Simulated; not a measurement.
Reaction (cleavage of the B–B bond): `CB(C)BN` + HCl → `NBCl` + `CBC`

Gas-phase electronic energies from the program, PBE0-D4/def2-TZVP geometries. CCSD(T)/CBS adds triple-zeta CCSD(T) − MP2 to the extrapolated MP2 energy (def2 sets, frozen cores). This one scheme is used for every species. Functionals use def2-TZVPP. Each species was taken in one conformer, which may not be the lowest.

Q: Is it downhill or uphill in electronic energy at CCSD(T)/CBS, and by how much? (Estimate.)

A: Computed: Downhill: ΔE = -28.1 kcal/mol.

Q: What do these levels give: r2SCAN-D4, ωB97X-V, ωB97M-V, PBE, PBE0, HF/def2-TZVPP, MP2/def2-TZVPP, CCSD/def2-TZVPP, MP2/def2-QZVPP, HF/CBS(def2), MP2/CBS(def2), CCSD/CBS(def2)? (An estimate is asked.)

A: the program gave: r2SCAN-D4 -29.0, ωB97X-V -28.4, ωB97M-V -29.2, PBE -27.5, PBE0 -28.4, HF/def2-TZVPP -32.2, MP2/def2-TZVPP -29.8, CCSD/def2-TZVPP -28.2, MP2/def2-QZVPP -29.9, HF/CBS(def2) -32.1, MP2/CBS(def2) -29.9, CCSD/CBS(def2) -28.3 kcal/mol.

Largest T1 diagnostic among the species: 0.012.

The D4 term adds +1.1 kcal/mol with B3LYP and +0.7 kcal/mol with PBE0; it sums over pairs of atoms, weighted by their polarisabilities, and B3LYP, whose exchange is more repulsive, gets the larger term. From PBE to PBE0 (25 % exact exchange), in def2-TZVPP and without D4, ΔE moves by −0.8 kcal/mol.

B3LYP here is the variant with VWN-RPA as its local correlation; programs differ in this.

Wall times of runs on species here (2 to 14 atoms): CCSD(T)/def2-QZVPP single point, 0.95 s on 2 threads; wB97X-V/def2-TZVPP single point (4 runs), 0.6 to 9 s each on 2 to 4 threads; PBE0-D4/def2-TZVP relaxation (4 runs), 0.65 to 31 s each on 2 to 4 threads; PBE0-D4/def2-TZVP vibrational analysis (3 runs), 1.5 to 88 s each on 2 threads. The processor was Arm Neoverse V2 (where recorded). Some hosts were shared, and the program was a development build.
